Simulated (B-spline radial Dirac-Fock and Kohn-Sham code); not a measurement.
Calculated with a radial finite-basis atomic code, using Dirac-Fock (average of configuration) total-energy differences with a finite nucleus, the Breit interaction including its frequency dependence, and self-energy and vacuum-polarisation corrections. The model has no electron correlation.

Q: Identify the element and charge state from the binding energies below (tabulated ground configuration; the least bound level is included).

```tsv
level	binding energy (eV)
K	114911.5
L1	27451.2
L2	26803.7
L3	23478.9
```

A: Ac⁷⁹⁺: Z = 89 with 10 electrons, [He] 2s2 2p6. The hydrogen-like estimate √(E/Ry) = 91.9 for the K level lies 2.9 above Z (screening lowers it, relativity raises it); the outermost level, at 23478.9 eV, fixes the charge.

Q: Identify the element and charge state from the binding energies below (tabulated ground configuration; the least bound level is included).

```
level  binding energy (eV)
2p1/2                104.0
2p3/2                103.6
   3s                28.08
```

A: Al²⁺: Z = 13 with 11 electrons, [Ne] 3s1.

Q: An atom or ion in its tabulated ground configuration has these computed binding energies (the last is its least bound level). Which is it?

| level | binding energy (eV) |
| --- | --- |
| 1s | 100625.6 |
| 2s | 22243.8 |
| 2p3/2 | 18967.7 |
| 3s | 8525.3 |
| 3p1/2 | 8245.7 |
| 3p3/2 | 7580.2 |
| 3d | 7149.2 |

A: At⁶⁴⁺: Z = 85 with 21 electrons, [Ar] 3d3. The hydrogen-like estimate √(E/Ry) = 86.0 for the K level lies 1.0 above Z (screening lowers it, relativity raises it); the outermost level, at 7149.2 eV, fixes the charge.

Q: An atom or ion in its tabulated ground configuration has these computed binding energies (the last is its least bound level). Which is it?

```tsv
level	binding energy (eV)
1s	4998.7
2s	914.5
2p	839.3
```

A: Sc¹³⁺: Z = 21 with 8 electrons, [He] 2s2 2p4. The hydrogen-like estimate √(E/Ry) = 19.2 for the K level lies 1.8 below Z; the outermost level, at 839.3 eV, fixes the charge.
